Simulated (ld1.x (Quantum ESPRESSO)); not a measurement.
**Po (Z = 84), ultrasoft: configuration errors across variants**

| Property | Result |
| --- | --- |
| Element | Po (Z = 84) |
| Generator | ld1.x (Quantum ESPRESSO) 7.5 |
| Type | ultrasoft |
| Functional | PBE |
| Relativity | fully relativistic |
| Frozen core | [Xe] 4f14 |
| Valence charge | 16 |
| Reference configuration | 5d10 6s2 6p4 |
| Partial waves | 6s (bound): rcut 1.50, rcutus 1.90 bohr; 6s channel at 0.25 Ry: rcut 1.50, rcutus 1.90 bohr; 6p (bound): rcut 1.90, rcutus 2.55 bohr; 6p channel at 0.75 Ry: rcut 1.90, rcutus 2.55 bohr; 5d (bound): rcut 1.45, rcutus 1.60 bohr; 5d channel at -1.2 Ry: rcut 1.45, rcutus 1.60 bohr |
| Local potential | all-electron potential smoothed inside 1.80 bohr (lloc = -2) |
| Core correction | none |
| Augmentation charge | PSQ, inside the norm-conserving radii |

Open shells are filled in proportion to 2j + 1 (rel_dist='average').

All-electron excitation energies from the reference (eV): (1) 5d10 6s2 6p3 9.386; (2) 5d10 6s2 6p2 26.583; (3) 5d10 6s2 6p1 52.331; (4) 5d10 6s2 6p0 87.214; (5) 5d10 6s2 6p4.3 -1.437; (6) 5d9 6s2 6p5 28.954; (7) 5d10 6s0 6p6 22.642.

The overlap operator is not positive definite (basis up to 400 Ry) in “waves 6p (bound): rcut 1.90, rcutus 2.94 bohr; 6p channel at 0.75 Ry: rcut 1.90, rcutus 2.94 bohr”, “waves 6p (bound): rcut 1.90, rcutus 3.20 bohr; 6p channel at 0.75 Ry: rcut 1.90, rcutus 3.20 bohr”, “waves 6p (bound): rcut 1.90, rcutus 3.80 bohr; 6p channel at 0.75 Ry: rcut 1.90, rcutus 3.80 bohr”. Such files are unfit for use, however small their errors in these radial tests.

1 further variants failed, have other tests or too few solved ones, and are left out.

Errors AE − PS in meV (a dash: test not solved or not reliable):

| change | (1) | (2) | (3) | (4) | (5) | (6) | (7) | bound ghosts |
| --- | --- | --- | --- | --- | --- | --- | --- | --- |
| base | +0.1 | +2.0 | +11 | +38 | +0.1 | -63 | -20 | none |
| waves 6p (bound): rcut 1.90, rcutus 2.26 bohr; 6p channel at 0.75 Ry: rcut 1.90, rcutus 2.26 bohr | +0.1 | +1.3 | +6.4 | +24 | +0.1 | -37 | +2.9 | none |
| waves 6p (bound): rcut 1.90, rcutus 2.66 bohr; 6p channel at 0.75 Ry: rcut 1.90, rcutus 2.66 bohr | 0.0 | +1.9 | +11 | +38 | +0.1 | -66 | -24 | none |
| waves 6p (bound): rcut 1.90, rcutus 2.94 bohr; 6p channel at 0.75 Ry: rcut 1.90, rcutus 2.94 bohr | -0.2 | +0.8 | +8.4 | +37 | +0.1 | -81 | -39 | not determined (overlap not positive) |
| waves 6p (bound): rcut 1.90, rcutus 3.20 bohr; 6p channel at 0.75 Ry: rcut 1.90, rcutus 3.20 bohr | -0.2 | +6.1 | +31 | +35 | +0.1 | +19 | -23 | not determined (overlap not positive) |
| waves 6p (bound): rcut 1.90, rcutus 3.50 bohr; 6p channel at 0.75 Ry: rcut 1.90, rcutus 3.50 bohr | -0.3 | +1.3 | +8.8 | +28 | 0.0 | -71 | -53 | none |
| waves 6p (bound): rcut 1.90, rcutus 3.80 bohr; 6p channel at 0.75 Ry: rcut 1.90, rcutus 3.80 bohr | -4.5 | -23 | -68 | -196 | 0.0 | +142 | +68 | not determined (overlap not positive) |

Task: Give the same row for: waves 6p (bound): rcut 1.88, rcutus 2.00 bohr; 6p channel at 0.75 Ry: rcut 1.88, rcutus 2.00 bohr.

Result: -0.3, -2.3, -9.3, -24, +0.1, –, +28; bound ghosts: none.

Run times: 8 timed runs behind this took 3.5 to 4 s of wall time each (median 3.5 s), on one thread (processor not recorded).
